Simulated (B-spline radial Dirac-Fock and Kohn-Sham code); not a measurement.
# Compton profile of At⁷⁶⁺

System: astatine as At⁷⁶⁺, configuration [He] 2s2 2p5.

The run's input, task.json:

```json
{"items": [{
  "Z": 85,
  "q": 76,
  "cfg": [[1, 0, 2], [2, 0, 2], [2, 1, 5]],
  "A": 210,
  "rrms": 5.5391,
  "do": ["scatter"],
  "s": [0.0, 0.05, 0.1, 0.15, 0.2, 0.25, 0.3, 0.35, 0.4, 0.45, 0.5, 0.6, 0.7, 0.8, 0.9, 1.0, 1.1, 1.2, 1.4, 1.6, 1.8, 2.0, 2.5, 3.0, 3.5, 4.0, 5.0, 6.0],
  "pz": [0, 0.1, 0.2, 0.3, 0.4, 0.5, 0.6, 0.8, 1.0, 1.2, 1.4, 1.6, 1.8, 2.0, 2.5, 3.0, 4.0, 5.0, 7.0, 10.0, 15.0, 20.0, 30.0, 40.0, 60.0, 100.0],
  "hv_scatter": [2000, 5000, 10000, 20000, 30000, 50000, 100000, 200000]
}]}
```

Run with: `python xray_run.py task.json out`

The computed values come from a B-spline atomic structure program: the impulse approximation on relativistic Hartree-Fock (Dirac-Fock) wave functions, averaged over the configuration. pz is in atomic units of momentum; subshell profiles are per electron, for a selection of subshells; open shells are spread over both j values by their weights.

```csv
pz,J total,J 1s1/2,J 2s1/2,J 2p1/2,J 2p3/2
0,0.1523,0.00836,0.0291,0.0141,0.0162
1.4,0.1519,0.00835,0.0289,0.0141,0.0162
1.6,0.1518,0.00835,0.0288,0.0141,0.0162
1.8,0.1517,0.00835,0.0288,0.0141,0.0162
2,0.1515,0.00835,0.0287,0.0141,0.0162
2.5,0.1510,0.00834,0.0284,0.0141,0.0162
3,0.1505,0.00834,0.0282,0.0141,0.0162
4,0.1490,0.00832,0.0275,0.0141,0.0162
5,0.1472,0.00829,0.0266,0.0141,0.0161
7,0.1424,0.00822,0.0245,0.0141,0.0161
10,0.1328,0.00809,0.0206,0.0139,0.0157
15,0.1125,0.00776,0.0136,0.0131,0.0144
20,0.09047,0.00734,0.00778,0.0116,0.0123
30,0.05347,0.00630,0.00202,0.00770,0.00720
40,0.03116,0.00518,0.000822,0.00440,0.00355
60,0.01246,0.00321,0.000710,0.00126,0.000760
100,0.003197,0.00111,0.000284,0.000142,5.13e-05
```

J(0) = 0.1523. The 2s1/2 subshell gives the largest part, 38 %.

Mean momentum ⟨p⟩ by subshell (a.u.): 1s1/2 96.4, 2s1/2 35.2, 2p1/2 45.7, 2p3/2 38.6.
